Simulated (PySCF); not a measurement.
**Spinor energies of Np⁵¹⁺ (neptunium, charge +51)**

Start: [Kr] 4d6; 4d3/2 filled at m_j = -3/2, -1/2, +1/2, +3/2; 4d5/2 filled at m_j = +3/2, +5/2. Calculated with PySCF 2.14 in an uncontracted even-tempered set (16 s from 7.7 bohr⁻², ratio 2.8; 14 p from 10 bohr⁻², ratio 2.8; 9 d from 10 bohr⁻², ratio 2.8; 3 f from 40 bohr⁻², ratio 3): generalised Hartree-Fock with the X2C-1e Hamiltonian and a Gaussian nucleus; one run each with spin-orbit coupling (SO) switched off, then screened by Boettger's factors.

```
spinor shell  electrons  ε, spin-free (eV)  ε, screened SO (eV)  weight of nominal j (screened SO)  rms radius, screened SO (bohr)
       1s1/2          2          -122026.5            -121938.2                              1.000                          0.0150
       2s1/2          2           -25200.3             -25170.1                              1.000                          0.0609
       2p1/2          2           -21368.7             -24355.0                              1.000                          0.0510
       2p3/2          4           -21368.7             -20309.1                              1.000                          0.0606
       3s1/2          2            -8344.2              -8332.8                              1.000                           0.154
       3p1/2          2            -7259.2              -7967.6                              1.000                           0.146
       3p3/2          4            -7259.2              -6996.9                              1.000                           0.165
       3d3/2          4            -6325.2              -6441.1                              1.000                           0.142
       3d5/2          6            -6325.2              -6238.3                              1.000                           0.147
       4s1/2          2            -3751.4              -3746.9                              1.000                           0.321
       4p1/2          2            -3354.2              -3593.1                              1.000                           0.317
       4p3/2          4            -3354.2              -3263.4                              1.000                           0.350
       4d3/2          4            -3001.5              -3033.2                              0.997                           0.330
       4d5/2          2            -3001.5              -2970.3                              0.997                           0.339
```

```csv
quantity,spin-free,screened SO
E (hartree),-26864.64960,-26959.28368
M_J,4,4
⟨J²⟩,20.000,20.003
⟨L²⟩,6.000,13.709
⟨S²⟩,6.000,2.888
```

Each row is a mean over spinors that exchange with the open shell spreads.

Breit and QED terms are absent; they matter most for the inner s and p1/2 levels.

Densities and radii are taken from the X2C orbitals without a picture-change correction, which distorts them close to the nucleus.

Without spin-orbit coupling the j labels of p, d and f shells carry no meaning; the spin-free column gives the mean over the occupied spinors of each nl shell.

Timing: of two timed runs behind this, the shorter needed 6.9 s of wall time and the longer 17 s, on one thread of AMD EPYC 7R13. The hosts were shared, so the times are rough. Work shared with other runs, such as the integrals, isn't counted.
